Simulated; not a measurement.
`C[O][W]([OH])([F])([O]C)([O]C)[O]C` and `C[O][W]([OH])([Cl])([O]C)([O]C)[O]C` differ in one atom or group.

PBE0-D4/def2-TZVP geometries, multiplicity 1. Each molecule was computed in one conformer, which needn't be the lowest.

Elements past krypton have def2 core potentials.

| property | `C[O][W]([OH])([F])([O]C)([O]C)[O]C` |
| --- | --- |
| HOMO energy (ωB97M-V/def2-TZVPP) / eV | -10.21 |
| HOMO energy (B3LYP/def2-TZVPP) / eV | -7.61 |
| HOMO–LUMO gap (B3LYP/def2-TZVPP) / eV | 5.70 |
| HOMO–LUMO gap (PBE0/def2-TZVPP) / eV | 6.15 |
| size of the dipole moment (ωB97M-V/def2-TZVPP) / D | 1.61 |
| HOMO–LUMO gap (ωB97M-V/def2-TZVPP) / eV | 10.55 |

(1) Give the same properties after the change, and the shifts. (Best estimate.)

## Answers

(1) Computed: 
```
                                          property  `C[O][W]([OH])([Cl])([O]C)([O]C)[O]C`  shift
             HOMO energy (ωB97M-V/def2-TZVPP) / eV                                 -10.15   0.06
               HOMO energy (B3LYP/def2-TZVPP) / eV                                  -7.54   0.07
             HOMO–LUMO gap (B3LYP/def2-TZVPP) / eV                                   5.29  -0.41
              HOMO–LUMO gap (PBE0/def2-TZVPP) / eV                                   5.77  -0.38
size of the dipole moment (ωB97M-V/def2-TZVPP) / D                                   2.19   0.58
           HOMO–LUMO gap (ωB97M-V/def2-TZVPP) / eV                                  10.08  -0.47
```

Dipoles are sizes alone; their direction can turn.

B3LYP here is the variant with VWN-RPA as its local correlation; programs differ in this.

Positive LUMOs are unbound, so they and the gaps depend on the basis.

Wall-clock times of runs on species here (24 atoms): PBE0-D4/def2-TZVPP single point (2 runs), 2.2 to 6 s each; B97M-V/def2-TZVPP single point (2 runs), 3.2 to 8 s each; wB97M-V/def2-TZVPP single point (2 runs), 4.2 to 10 s each; PBE0-D4/def2-TZVP relaxation (2 runs), 61 s to 5.6 min each. They ran on one NVIDIA H100 GPU, with 4 to 11 threads of AMD EPYC 7R13 (where recorded). Some hosts and some GPUs were shared, so the times are rough. The program was a development build.
